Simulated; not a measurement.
Reactions of B2FH5Si (`BB[SiH2]F`).

Isolated molecules relaxed with PBE0-D4/def2-TZVP; ΔE leaves out vibrations. CCSD(T)/CBS is the MP2 limit (def2-TZVPP, def2-QZVPP) plus CCSD(T) − MP2 in def2-TZVPP, frozen cores. This one scheme is used for every species. Functionals use def2-TZVPP. Elements past krypton have def2 core potentials. For Br, Ge, Sn outer-core shells are correlated without core-valence functions, which leaves a few kJ/mol of doubt a bond. Scalar relativity is left out up to krypton. Each species was taken in one conformer, which may not be the lowest. Close contacts that the SMILES don't draw, and that count in the energies: H···B 1.34 Å in `BB[SiH2]O`.

```tsv
reaction	CCSD(T)/CBS(def2) (kJ/mol)
`BB[SiH2]F` + `[OH][Ge][Br]` → `BB[SiH2]O` + `[F][Ge][Br]`	11
`BB[SiH2]F` + HCl → `BBCl` + `F[SiH3]`	-94
`BB[SiH2]F` + H₂O → `BB[SiH2]O` + H–F	?
`BB[SiH2]F` + H₂ → `BB[SiH3]` + H–F	106
`BB[SiH2]F` → `B[SiH](B)F`	?
`BB[SiH2]F` + `C[SiH](N)Cl` → `BN[SiH](C)Cl` + `B[SiH2]F`	-119
`BB[SiH2]F` + `CO[SiH](O)F` → `CO[SiH](F)O[SiH2]F` + `BB`	-134
`BB[SiH2]F` + `O[SiH2][GeH3]` → `BO[SiH2][GeH3]` + `B[SiH2]F`	-125
`BB[SiH2]F` + SiH₄ → `BB[SiH3]` + `F[SiH3]`	0
`BB[SiH2]F` + `[SnH4]` → `F[SiH2][BH][SnH3]` + BH₃	?
```

(1) Fill in the missing values. (Estimate.)

Largest T1 diagnostic: 0.015, for `BB[SiH3]`.

Results:

(1) The program gave: `BB[SiH2]F` + H₂O → `BB[SiH2]O` + H–F: +26.7 kJ/mol; `BB[SiH2]F` → `B[SiH](B)F`: +34.4 kJ/mol; `BB[SiH2]F` + `[SnH4]` → `F[SiH2][BH][SnH3]` + BH₃: +12.7 kJ/mol.

Wall-clock times of runs on species here (2 to 13 atoms): PBE0-D4/def2-TZVPP single point (24 runs), 0.05 to 19 s each on 2 to 4 threads, plus one NVIDIA H100 GPU for one of the runs; PBE0-D4/def2-TZVP vibrational analysis (21 runs), 0.15 s to 7 min each on 2 to 4 threads, plus one NVIDIA H100 GPU for one of the runs. They ran on various AMD EPYC, Arm Neoverse and Intel Xeon processors (where recorded). Some hosts and some GPUs were shared with other jobs. The program was a development build.
